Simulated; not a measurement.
Consider the redistribution: `[CH3][Sn]([F])([F])[Br]` + `[SiH3]N[SiH2]Cl` → `[F][Sn]([F])([Cl])[Br]` + `C[SiH2]N[SiH3]`.

Gas-phase electronic energies from the program, PBE0-D4/def2-TZVP geometries. CCSD(T)/CBS is the MP2 limit (def2-TZVPP, def2-QZVPP) plus CCSD(T) − MP2 in def2-TZVPP, frozen cores. DFT in def2-TZVPP. def2 core potentials past Kr. For Br, Sn outer-core shells are correlated without core-valence functions, which leaves a few kJ/mol of doubt a bond. Scalar relativity is left out up to krypton. Each species was taken in one conformer, which may not be the lowest.

`[CH3][Sn]([F])([F])[Br]`:

Cartesian coordinates in Å:
```
C 0.160 -1.209 -0.214
Sn -0.152 0.842 0.166
F -1.701 1.473 -0.745
F -0.583 1.136 1.997
Br 1.653 2.392 -0.380
H 1.030 -1.541 0.349
H -0.730 -1.748 0.107
H 0.324 -1.346 -1.281
```

`[SiH3]N[SiH2]Cl`:

Cartesian coordinates in Å:
```
Si 0.829 -1.185 0.625
N 0.548 0.276 -0.266
Si -0.912 1.154 -0.391
Cl -2.177 0.427 -1.852
H -0.339 -1.365 1.522
H 0.962 -2.371 -0.263
H 2.077 -1.074 1.426
H 1.271 0.542 -0.921
H -1.644 1.043 0.888
H -0.614 2.553 -0.769
```

`[F][Sn]([F])([Cl])[Br]`:

Cartesian coordinates in Å:
```
F -1.208 -1.054 1.052
Sn -0.007 0.003 0.047
F 0.313 1.527 1.117
Cl 1.945 -1.141 -0.184
Br -1.043 0.665 -2.033
```

`C[SiH2]N[SiH3]`:

Z-matrix (Å, degrees):
```
C
Si 1 1.865
H 1 1.094 2 110.6
H 1 1.093 2 110.9 3 120.2
H 1 1.093 2 111.0 3 -119.6
N 2 1.730 1 112.8 3 179.6
H 2 1.491 1 108.4 3 57.3
H 2 1.487 1 110.4 3 -61.8
Si 6 1.724 2 128.4 1 114.8
H 6 1.011 2 115.9 1 -70.0
H 9 1.489 6 109.9 2 -142.1
H 9 1.491 6 113.5 2 97.9
H 9 1.485 6 108.1 2 -22.2
```

```json
{"level": "BHLYP-D4", "ΔE (kJ/mol)": "41.0"}
{"level": "SCS-MP2/def2-TZVPP", "ΔE (kJ/mol)": "47.3"}
```

(1) What does CCSD(T)/CBS give? (Best estimate.)

Largest T1 diagnostic among the species: 0.012.

Results:

(1) Computed: +45.0 kJ/mol. The listed levels differ from it by -4.0, 2.3 kJ/mol.

At CCSD(T), def2-SVP lies −10.9 kJ/mol from the extrapolated value and def2-TZVPP +0.6 kJ/mol. Leaving LDA and LC-ωPBE aside and taking each functional with its dispersion term where it has one, the values, not all of them listed here, spread over 13.1 kJ/mol, from B97M-V to PBE-QIDH. In def2-TZVPP, CCSD(T) changes the Hartree–Fock value by +7.4 kJ/mol (the triples alone add +0.1 kJ/mol) and MP2 changes it by +11.9 kJ/mol.

CCSD(T)/CBS has its own doubt, a few kJ/mol and more with outer-core shells, so smaller differences from it don't rank the levels.

Wall times of runs on species here (5 to 13 atoms): PBE0-D4/def2-TZVPP single point (4 runs), 2 to 3.4 s each; BHLYP-D4/def2-TZVPP single point (4 runs), 2.2 to 3.7 s each; B97M-V/def2-TZVPP single point (4 runs), 4.8 to 11 s each; MP2/def2-QZVPP single point (4 runs), 15 to 22 s each; PBE0-D4/def2-TZVP vibrational analysis (4 runs), 98 s to 2.6 min each; CCSD(T)/def2-TZVPP single point (4 runs), 49 s to 5.5 min each. They ran on 2 to 4 threads of Arm Neoverse V2 or Intel Xeon Platinum 8488C (where recorded). Some hosts were shared, so the times are rough. The program was a development build.
